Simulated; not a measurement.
Results of a calculation; reference values are marked as such.
Task: Ionisation of Rn27+, [Kr] 4d10 4f13, to Rn28+, [Kr] 4d10 4f12, under several functionals. Scalar-relativistic Kohn-Sham, spin-unpolarised, spherical densities, finite nucleus; a radial shooting solver on a logarithmic mesh with Libxc functionals. Known Delta-SCF values: SCAN 959.27 eV; AM05 958.31 eV. What does XLYP give, and what is its highest occupied eigenvalue?

Result: 957.92 eV by Delta-SCF; the 4f eigenvalue is -930.45 eV. NIST: 920 eV (theoretical).

Beside tabulated values, note that spin-unpolarised runs miss the spin-polarisation part of the exchange energy of open shells, and scalar-relativistic runs lack spin-orbit coupling.

Time and hardware: 12 timed runs behind this needed 0.11 to 0.22 s of wall time each (median 0.12 s), on one thread (processor not recorded).
